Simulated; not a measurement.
A nucleus of charge 95.1 with 95 electrons, 95 electrons, occupied as [Rn] 5f7 7s2.

Method: Dirac Kohn-Sham, PBEsol, spin-unpolarised, spherical densities, finite nucleus; open shells fill j = l - 1/2 first; Fermi nuclear charge, rms radius 5.9048 fm; computed with a radial shooting solver on a logarithmic mesh with Libxc functionals.

Energy parts (eV):
part                       energy
total                  -831916.42
kinetic                1036033.97
electron-nucleus      -2163325.12
Hartree                 309028.43
exchange-correlation    -13653.70

Orbitals (lengths in bohr, moments of r in powers of bohr; r(max) is where P^2 peaks):
orbital  occ.  eigenvalue (eV)   <1/r>    r(max)       <r^4>
1s1/2       2        -125362.6   130.0  0.007651   1.645e-07
2s1/2       2        -23712.91   33.13   0.04616  0.00002192
2p1/2       2        -22923.22   33.14   0.03260  0.00001237
2p3/2       4        -18407.48   23.68   0.04194  0.00002472
3s1/2       2        -6048.844   12.01    0.1305   0.0007782
3p1/2       2        -5682.042   11.93    0.1205   0.0006542
3p3/2       4        -4632.616   9.428    0.1389    0.001082
3d3/2       4        -4046.635   9.333    0.1065   0.0006789
3d5/2       6        -3837.625   8.845    0.1114   0.0007826
4s1/2       2        -1569.640   5.156    0.2899     0.01553
4p1/2       2        -1401.323   5.051    0.2853     0.01564
4p3/2       4        -1123.054   4.189    0.3208     0.02461
4d3/2       4        -853.9581   4.013    0.3080     0.02530
4d5/2       6        -803.3245   3.841    0.3181     0.02862
4f5/2       6        -448.9865   3.588    0.2682     0.02877
4f7/2       8        -435.4156   3.523    0.2726     0.03052
5s1/2       2        -352.6695   2.313    0.5968      0.2686
5p1/2       2        -285.3787   2.203    0.6116      0.3171
5p3/2       4        -216.7578   1.878    0.6842      0.5055
5d3/2       4        -117.7743   1.656    0.7331      0.8295
5d5/2       6        -107.5647   1.589    0.7566      0.9541
6s1/2       2         -51.3776  0.9647     1.265       6.702
6p1/2       2         -31.8669  0.8512     1.378       11.18
6p3/2       4         -21.1914  0.7089     1.587       21.72
7s1/2       2          -4.4796  0.3130     3.402       511.6
5f5/2       6          -3.8475   1.027    0.9470       14.31
5f7/2       1          -2.6856  0.9895    0.9673       19.98

The highest occupied level is 5f7/2 at -2.686 eV. Summed over all electrons, <r^2> = 93.56 bohr^2, which gives a Langevin (diamagnetic) susceptibility term of -74.1 x 10^-6 cm^3/mol. The density falls to 0.001 e/bohr^3 at r = 5.15 bohr. The electron density at the nucleus is 7.939e+06 e/bohr^3.

Run time: the run behind this took 0.3 s of wall time on one thread (processor not recorded).
